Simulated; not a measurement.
Program: an electronic-structure code. Geometries: PBE0-D4/def2-TZVP. ΔE: electronic, gas phase. CCSD(T)/CBS adds triple-zeta CCSD(T) − MP2 to the extrapolated MP2 energy (def2 sets, frozen cores). Functionals use def2-TZVPP. B3LYP here is the variant with VWN-RPA as its local correlation; programs differ in this. Elements past krypton have def2 core potentials. For Sn outer-core shells are correlated without core-valence functions, which leaves a few kJ/mol of doubt a bond. One conformer a species, not always the lowest.

Consider the substitution at a C–Si bond: `BC(O)[SiH2]C` + `C[NH][SnH2][OH]` → `C[N](C)[SnH2][OH]` + `BC(O)[SiH3]`.

(1) Is it downhill or uphill in electronic energy at CCSD(T)/CBS, and by how much? (Estimate.)

(2) What do these levels give: r2SCAN-D4, B3LYP-D4, ωB97X-V, B2PLYP, PBE, r2SCAN, PBE0, HF/def2-TZVPP, SCS-MP2/def2-TZVPP, CCSD(T)/def2-TZVPP, SCS-MP2/def2-QZVPP, HF/CBS(def2)? (Estimate.)

Largest T1 diagnostic among the species: 0.013.

Results:

(1) Computed: Uphill: ΔE = +74.2 kJ/mol.

(2) Computed: r2SCAN-D4 76.1, B3LYP-D4 73.4, ωB97X-V 73.7, B2PLYP 75.5, PBE 72.9, r2SCAN 76.3, PBE0 74.8, HF/def2-TZVPP 76.4, SCS-MP2/def2-TZVPP 73.3, CCSD(T)/def2-TZVPP 72.9, SCS-MP2/def2-QZVPP 74.3, HF/CBS(def2) 76.1 kJ/mol.

Wall times of runs on species here: CCSD(T)/def2-TZVPP single point (4 runs), 4.5 s to 7.9 min each. They ran on 2 to 4 threads of AMD EPYC 7R13 or Arm Neoverse V1, plus one NVIDIA H100 GPU for one of the runs. Shared hosts and GPUs; development build.
